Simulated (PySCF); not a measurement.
Isomers of C8H13P.

All values: PBE0/pcSseg-1 (PySCF) at GFN2-xTB geometries, gas phase, one conformer each.

Problem. Rank by HOMO energy, highest first.
A. `[CH2:1]=[CH:2][C:3]1=[C:4]([CH3:5])[P:6]1[CH:7]([CH3:8])[CH3:9]` with C1–C2–C3–C4 178°, C4–P6–C7–C8 -35°
B. `[CH3:1][CH2:2][c:3]1[cH:4][cH:5][p:6]([CH3:7])[c:8]1[CH3:9]` with C1–C2–C3–C4 81°
C. `CC(C)(C)p1cccc1`
D. `[CH2:1]=[C:2]([CH3:3])[P:4]1[CH2:5][CH2:6][CH:7]=[C:8]1[CH3:9]` with C1–C2–P4–C5 -96°, C2–P4–C5–C6 79°, P4–C5–C6–C7 25°, C5–C6–C7–C8 -18°, C2–P4–C8–C7 -87°
E. `[CH2:1]=[CH:2][P@:3]1(=[CH:4][CH3:5])[CH:6]=[CH:7][CH2:8][CH2:9]1` with C1–C2–P3–C4 101°, C2–P3–C6–C7 -91°, C6–C7–C8–C9 -18°, C7–C8–C9–P3 24°, C2–P3–C9–C8 85°

Solution. E (-4.71 eV), A (-5.99 eV), B (-6.18 eV), D (-6.37 eV), C (-6.63 eV).

Problem. Rank by the highest IAO charge on any atom, highest value first.
A. `[CH3:1][CH2:2][c:3]1[cH:4][cH:5][p:6]([CH3:7])[c:8]1[CH3:9]` with C1–C2–C3–C4 81°
B. `[CH2:1]=[CH:2][C:3]1=[C:4]([CH3:5])[CH2:6][P:7]([CH3:8])[CH2:9]1` with C1–C2–C3–C4 -174°, C3–C4–C6–P7 16°, C4–C6–P7–C8 77°, C6–P7–C9–C3 20°, C2–C3–C9–P7 166°
C. `[CH:1]#[C:2][CH2:3][P:4]([CH3:5])[CH:6]1[CH2:7][CH2:8][CH2:9]1` with C2–C3–P4–C5 -69°, C3–P4–C6–C7 179°, P4–C6–C7–C8 128°, C6–C7–C8–C9 -10°, C7–C8–C9–C6 10°, P4–C6–C9–C8 -129°
D. `[CH2:1]=[CH:2][C:3]1=[C:4]([CH3:5])[P:6]1[CH:7]([CH3:8])[CH3:9]` with C1–C2–C3–C4 178°, C4–P6–C7–C8 -35°
E. `[CH2:1]=[C:2]([CH3:3])[P:4]1[CH2:5][CH2:6][CH:7]=[C:8]1[CH3:9]` with C1–C2–P4–C5 -96°, C2–P4–C5–C6 79°, P4–C5–C6–C7 25°, C5–C6–C7–C8 -18°, C2–P4–C8–C7 -87°
F. `[CH2:1]=[CH:2][P@:3]1(=[CH:4][CH3:5])[CH:6]=[CH:7][CH2:8][CH2:9]1` with C1–C2–P3–C4 101°, C2–P3–C6–C7 -91°, C6–C7–C8–C9 -18°, C7–C8–C9–P3 24°, C2–P3–C9–C8 85°

Solution. F (+1.161 e), A (+0.536 e), C (+0.508 e), B (+0.484 e), E (+0.462 e), D (+0.370 e).

Problem. Rank by the lowest Hirshfeld charge on any atom, highest value first.
A. `[CH2:1]=[CH:2][CH2:3][PH:4][C:5]1=[CH:6][CH2:7][CH2:8][CH2:9]1` with C1–C2–C3–P4 113°, C2–C3–P4–C5 -168°, C3–P4–C5–C6 119°, C5–C6–C7–C8 -14°, C6–C7–C8–C9 21°, C7–C8–C9–C5 -21°, P4–C5–C9–C8 -163°
B. `[CH2:1]=[C:2]([CH3:3])[P:4]1[CH2:5][CH2:6][CH:7]=[C:8]1[CH3:9]` with C1–C2–P4–C5 -96°, C2–P4–C5–C6 79°, P4–C5–C6–C7 25°, C5–C6–C7–C8 -18°, C2–P4–C8–C7 -87°
C. `[CH3:1][CH2:2][c:3]1[cH:4][cH:5][p:6]([CH3:7])[c:8]1[CH3:9]` with C1–C2–C3–C4 81°
D. `[CH:1]#[C:2][CH2:3][P:4]([CH3:5])[CH:6]1[CH2:7][CH2:8][CH2:9]1` with C2–C3–P4–C5 -69°, C3–P4–C6–C7 179°, P4–C6–C7–C8 128°, C6–C7–C8–C9 -10°, C7–C8–C9–C6 10°, P4–C6–C9–C8 -129°
E. `[CH3:1][C:2]#[C:3]/[P:4]=[C:5](\[CH3:6])[CH:7]([CH3:8])[CH3:9]` with P4–C5–C7–C8 -111°
F. `[CH2:1]=[CH:2][P@:3]1(=[CH:4][CH3:5])[CH:6]=[CH:7][CH2:8][CH2:9]1` with C1–C2–P3–C4 101°, C2–P3–C6–C7 -91°, C6–C7–C8–C9 -18°, C7–C8–C9–P3 24°, C2–P3–C9–C8 85°

Solution. A (-0.111 e), B (-0.123 e), E (-0.143 e), C (-0.157 e), D (-0.168 e), F (-0.248 e).

All values together:

```csv
SMILES,μ (D),HOMO (eV),LUMO (eV),lowest IAO charge (e),highest IAO charge (e),lowest Hirshfeld charge (e),highest Hirshfeld charge (e)
CC#CP1CCCCC1,1.79,-6.26,0.52,-0.437 (C),+0.539 (P),-0.131 (C),+0.163 (P)
CCc1ccp(C)c1C,1.30,-6.18,-0.94,-0.590 (C),+0.536 (P),-0.157 (C),+0.150 (P)
C#CCP(C)C1CCC1,1.64,-6.73,0.77,-0.611 (C),+0.508 (P),-0.168 (C),+0.163 (P)
C=CC1=C(C)CP(C)C1,1.46,-6.33,-0.68,-0.611 (C),+0.484 (P),-0.171 (C),+0.141 (P)
C=CP1CCC=C1CC,1.29,-6.45,-0.31,-0.442 (C),+0.476 (P),-0.117 (C),+0.140 (P)
C=C[P@]1(=CC)C=CCC1,3.10,-4.71,-0.56,-0.703 (C),+1.161 (P),-0.248 (C),+0.355 (P)
C=CC1=C(C)P1C(C)C,1.78,-5.99,-1.06,-0.430 (C),+0.370 (P),-0.128 (C),+0.086 (P)
CC(C)P1C=CCC=C1,1.33,-6.07,0.01,-0.416 (C),+0.511 (P),-0.127 (C),+0.148 (P)
C=C(C)P1CCC=C1C,1.22,-6.37,0.01,-0.429 (C),+0.462 (P),-0.123 (C),+0.139 (P)
CC(C)(C)p1cccc1,1.32,-6.63,-1.26,-0.416 (C),+0.530 (P),-0.127 (C),+0.165 (P)
C=CCPC1=CCCC1,1.36,-6.35,0.05,-0.427 (C),+0.357 (P),-0.111 (C),+0.110 (P)
CC#C/P=C(\C)C(C)C,2.03,-6.33,-1.40,-0.437 (C),+0.352 (P),-0.143 (C),+0.078 (P)
```

Conformers: `[CH3:1][C:2]#[C:3][P:4]1[CH2:5][CH2:6][CH2:7][CH2:8][CH2:9]1` with C3–P4–C5–C6 52°, P4–C5–C6–C7 60°, C5–C6–C7–C8 -65°, C6–C7–C8–C9 65°; `[CH3:1][CH2:2][c:3]1[cH:4][cH:5][p:6]([CH3:7])[c:8]1[CH3:9]` with C1–C2–C3–C4 81°; `[CH:1]#[C:2][CH2:3][P:4]([CH3:5])[CH:6]1[CH2:7][CH2:8][CH2:9]1` with C2–C3–P4–C5 -69°, C3–P4–C6–C7 179°, P4–C6–C7–C8 128°, C6–C7–C8–C9 -10°, C7–C8–C9–C6 10°, P4–C6–C9–C8 -129°; `[CH2:1]=[CH:2][C:3]1=[C:4]([CH3:5])[CH2:6][P:7]([CH3:8])[CH2:9]1` with C1–C2–C3–C4 -174°, C3–C4–C6–P7 16°, C4–C6–P7–C8 77°, C6–P7–C9–C3 20°, C2–C3–C9–P7 166°; `[CH2:1]=[CH:2][P:3]1[CH2:4][CH2:5][CH:6]=[C:7]1[CH2:8][CH3:9]` with C1–C2–P3–C4 143°, C6–C7–C8–C9 8°, C2–P3–C4–C5 81°, P3–C4–C5–C6 16°, C4–C5–C6–C7 -11°, C2–P3–C7–C6 -90°; `[CH2:1]=[CH:2][P@:3]1(=[CH:4][CH3:5])[CH:6]=[CH:7][CH2:8][CH2:9]1` with C1–C2–P3–C4 101°, C2–P3–C6–C7 -91°, C6–C7–C8–C9 -18°, C7–C8–C9–P3 24°, C2–P3–C9–C8 85°; `[CH2:1]=[CH:2][C:3]1=[C:4]([CH3:5])[P:6]1[CH:7]([CH3:8])[CH3:9]` with C1–C2–C3–C4 178°, C4–P6–C7–C8 -35°; `[CH3:1][CH:2]([CH3:3])[P:4]1[CH:5]=[CH:6][CH2:7][CH:8]=[CH:9]1` with C1–C2–P4–C5 -80°, C2–P4–C5–C6 -128°, C5–C6–C7–C8 27°, C6–C7–C8–C9 -27°, C2–P4–C9–C8 130°; `[CH2:1]=[C:2]([CH3:3])[P:4]1[CH2:5][CH2:6][CH:7]=[C:8]1[CH3:9]` with C1–C2–P4–C5 -96°, C2–P4–C5–C6 79°, P4–C5–C6–C7 25°, C5–C6–C7–C8 -18°, C2–P4–C8–C7 -87°; `[CH2:1]=[CH:2][CH2:3][PH:4][C:5]1=[CH:6][CH2:7][CH2:8][CH2:9]1` with C1–C2–C3–P4 113°, C2–C3–P4–C5 -168°, C3–P4–C5–C6 119°, C5–C6–C7–C8 -14°, C6–C7–C8–C9 21°, C7–C8–C9–C5 -21°, P4–C5–C9–C8 -163°; `[CH3:1][C:2]#[C:3]/[P:4]=[C:5](\[CH3:6])[CH:7]([CH3:8])[CH3:9]` with P4–C5–C7–C8 -111°.

Cost: 12 timed runs behind this (PBE0/pcSseg-1 NMR shielding; inputs of 22 atoms) needed 33 s to 2.6 min of wall time each (median 45 s), on one thread of various Arm Neoverse and Intel Xeon processors (where recorded). Some hosts were shared, so the times are rough.
